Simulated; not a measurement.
Results of a calculation; reference values are marked as such.
Species: Cm1.5+. Configuration: [Rn] 5f7 6d1.5 (fractional occupations, a model configuration).

Level of theory: scalar-relativistic Kohn-Sham, PBE, spin-unpolarised, spherical densities, finite nucleus; Fermi nuclear charge, rms radius 5.8153 fm (a radial shooting solver on a logarithmic mesh with Libxc functionals).

Energy parts (hartree):
part                       energy
total                 -31198.7348
kinetic                37332.0368
electron-nucleus      -79519.1737
Hartree                11497.8540
exchange-correlation    -509.4519

Orbitals (lengths in bohr, moments of r in powers of bohr; r(90%) holds 90 % of the orbital's charge):
| orbital | occ. | eigenvalue (hartree) | r(90%) |
|---|---|---|---|
| 1s | 2 | -4730.075 | 0.0238 |
| 2s | 2 | -899.5926 | 0.0841 |
| 2p | 6 | -736.2863 | 0.0830 |
| 3s | 2 | -230.6220 | 0.204 |
| 3p | 6 | -185.7277 | 0.215 |
| 3d | 10 | -149.1902 | 0.203 |
| 4s | 2 | -60.57756 | 0.427 |
| 4p | 6 | -45.93073 | 0.467 |
| 4d | 10 | -32.03421 | 0.495 |
| 4f | 14 | -17.63040 | 0.505 |
| 5s | 2 | -14.06744 | 0.864 |
| 5p | 6 | -9.43997 | 0.983 |
| 5d | 10 | -4.79215 | 1.17 |
| 5f | 7 | -0.59277 | 1.97 |
| 6s | 2 | -2.39627 | 1.91 |
| 6p | 6 | -1.29796 | 2.42 |
| 6d | 1.5 | -0.39041 | 4.21 |

The highest occupied level is 6d at -10.623 eV. The electron density at the nucleus is 9.65e+06 e/bohr^3 (large components only). The density falls to 0.001 e/bohr^3 at r = 4.15 bohr. Summed over all electrons, <r^2> = 64.86 bohr^2, which gives a Langevin (diamagnetic) susceptibility term of -51.4 x 10^-6 cm^3/mol.

The calculation behind this needed 0.15 s (wall time) on one thread (processor not recorded).
